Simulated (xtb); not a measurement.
xtb input:

```bash
xtb mol.xyz --gfnff --opt tight --chrg 0 --uhf 0
```
mol.xyz:
```
3

C      0.00000000     0.00000000     0.00000000
Te    -0.00000000    -0.00000000    -1.90330842
Te     0.00000000     0.00000000     1.90330842
```

### Question
What final total energy does it print?

### Answer
-0.21023 Eh (GFN-FF).
